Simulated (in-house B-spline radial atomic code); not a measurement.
## Ionising the californium ion Cf⁷⁺ with different functionals

Computed with a radial B-spline atomic code at the basis-set limit: scalar-relativistic (spin-free X2C) Hamiltonian, Fermi nucleus of rms radius 5.84348 fm, spin-polarised at highest spin, spherical fractional occupations for the functionals, the average over the highest-spin determinants for Hartree-Fock. The ionisation energy is the difference of two self-consistent energies, [Rn] 5f5 → [Rn] 5f4, without Breit or QED terms; ε is the level of the shell that loses the electron (its least bound occupied spin orbital). There is no spin-orbit coupling in this Hamiltonian.

Hybrids are left out here: with spherical fractional occupations of an open shell their exact exchange keeps a self-interaction that integer-occupation calculations don't have.

```json
{"method": "Hartree-Fock", "rung": "Hartree-Fock", "ΔSCF (eV)": "113.83", "-ε(5f) (eV)": "115.94"}
{"method": "LDA VWN5", "rung": "LDA", "ΔSCF (eV)": "115.74", "-ε(5f) (eV)": "105.73"}
{"method": "LDA PW92", "rung": "LDA", "ΔSCF (eV)": "115.73", "-ε(5f) (eV)": "105.72"}
{"method": "LDA exchange-only", "rung": "LDA", "ΔSCF (eV)": "113.91", "-ε(5f) (eV)": "103.94"}
{"method": "PBE", "rung": "GGA", "ΔSCF (eV)": "115.59", "-ε(5f) (eV)": "105.58"}
{"method": "PBEsol", "rung": "GGA", "ΔSCF (eV)": "115.59", "-ε(5f) (eV)": "105.59"}
{"method": "BLYP", "rung": "GGA", "ΔSCF (eV)": "115.22", "-ε(5f) (eV)": "105.22"}
{"method": "RPBE", "rung": "GGA", "ΔSCF (eV)": "115.57", "-ε(5f) (eV)": "105.56"}
{"method": "PW91", "rung": "GGA", "ΔSCF (eV)": "115.65", "-ε(5f) (eV)": "105.64"}
{"method": "BP86", "rung": "GGA", "ΔSCF (eV)": "115.63", "-ε(5f) (eV)": "105.62"}
{"method": "AM05", "rung": "GGA", "ΔSCF (eV)": "115.62", "-ε(5f) (eV)": "105.61"}
{"method": "OLYP", "rung": "GGA", "ΔSCF (eV)": "116.37", "-ε(5f) (eV)": "106.33"}
{"method": "TPSS", "rung": "meta-GGA", "ΔSCF (eV)": "115.55", "-ε(5f) (eV)": "105.56"}
{"method": "SCAN", "rung": "meta-GGA", "ΔSCF (eV)": "115.52", "-ε(5f) (eV)": "105.56"}
{"method": "r2SCAN", "rung": "meta-GGA", "ΔSCF (eV)": "115.97", "-ε(5f) (eV)": "106.03"}
{"method": "M06-L", "rung": "meta-GGA", "ΔSCF (eV)": "115.99", "-ε(5f) (eV)": "106.05"}
{"method": "revTPSS", "rung": "meta-GGA", "ΔSCF (eV)": "115.57", "-ε(5f) (eV)": "105.57"}
```

How do they compare with the NIST value?

NIST lists 113 eV ± 2.1 (tabulated theory, ground level to ground level). Errors run from +0.93 to +3.47 eV; all lie within about twice that uncertainty, so the table can't rank the methods. Hartree-Fock also lacks correlation.

Cost: 17 timed runs behind this took 0.28 to 3.4 s of wall time each (median 0.32 s), on one thread (processor not recorded).
